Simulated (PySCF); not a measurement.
Compound: C8H11 (doublet state).
Cartesian coordinates in Å at the GFN2-xTB level; atoms count from 1:
```xyz
19
C8H11 angstrom
C      2.582    0.199    0.448
C      1.705   -0.554   -0.553
C      0.253   -0.230   -0.331
C     -0.270    0.967   -0.862
C     -1.609    1.314   -0.638
C     -2.436    0.523    0.089
C     -1.974   -0.759    0.688
C     -0.541   -1.052    0.404
H      2.324   -0.089    1.465
H      3.634   -0.025    0.280
H      2.436    1.272    0.349
H      1.867   -1.628   -0.440
H      1.994   -0.271   -1.568
H      0.364    1.613   -1.448
H     -1.985    2.237   -1.059
H     -3.467    0.799    0.255
H     -2.141   -0.745    1.778
H     -2.603   -1.589    0.324
H     -0.145   -1.971    0.814
```

The hyperfine couplings belong to this conformer and change with its torsions.

The species is `CCC1=CC=CC[CH]1` [radical].

Method used: PySCF, UKS B3LYP, pcH-1 on C H, non-relativistic, mean-field spin-orbit, GIAO. Isolated species at its GFN2-xTB geometry (one conformer only). The geometry wasn't refined by DFT: couplings that depend on bond lengths, twists or pyramidal angles can differ widely from those at the functional's own minimum. No stability test was run, so a lower SCF solution isn't excluded. ⟨S²⟩ is 0.785 where a pure state has 0.75.

Principal values of hyperfine tensors in MHz (contact and dipolar terms together), for some of the nuclei:

```tsv
atom	isotope	A1	A2	A3
H17	1H	150.49	153.80	158.95
H18	1H	150.10	153.42	158.62
C6	13C	3.23	5.25	104.88
C5	13C	-60.57	-27.13	-23.63
C3	13C	-60.05	-26.76	-23.78
C8	13C	2.94	4.97	100.83
H14	1H	-57.94	-36.00	-14.67
C7	13C	-34.87	-33.70	-31.49
```

Give the isotropic coupling of each nucleus in MHz and in mT (g = 2.0027), and the anisotropic part.

a_iso is a third of the trace, T = A − a_iso, and a(mT) = a(MHz)/(g × 13.996).

```tsv
atom	a_iso (MHz)	a_iso (mT)	T1	T2	T3
H17	154.41	5.509	-3.93	-0.61	4.54
H18	154.04	5.496	-3.95	-0.63	4.58
C6	37.79	1.348	-34.56	-32.54	67.09
C5	-37.11	-1.324	-23.46	9.98	13.47
C3	-36.86	-1.315	-23.19	10.11	13.08
C8	36.25	1.293	-33.31	-31.27	64.58
H14	-36.20	-1.292	-21.74	0.20	21.54
C7	-33.36	-1.190	-1.51	-0.35	1.86
```

What spin density at the nucleus of C7 lies behind its contact coupling (g_N = 1.40482)?

a_FC = 800.24 MHz bohr³ × g_N × ρ(0)/(2S). With a_FC = -33.36 MHz and 2S = 1, ρ(0) = -0.02967 bohr⁻³.

C4 (13C, g_N = 1.40482) isn't in the table. Its spin density at the nucleus is 0.04317 bohr⁻³. What is its contact coupling?

By the same relation, a_FC = 48.5 MHz. Its full tensor has the principal values 4.19, 6.62, 134.78 MHz.

What first-order splitting does H17 cause when the field lies along A1, A2 or A3 of its tensor (g taken as isotropic, no quadrupole term)?

2 lines (I = 1/2), spaced by |A_i|/(g × 13.996): 5.37, 5.49, 5.67 mT along the axes of A1, A2 and A3.

The run took 90 s (with the writing of density and orbital grids) on Arm Neoverse V1, one thread, shared host, and the process peaked at 0.97 GiB of memory.

The SMILES draws the unpaired electron on C8; the largest computed Mulliken spin population is on C4 (0.57 against 0.43).
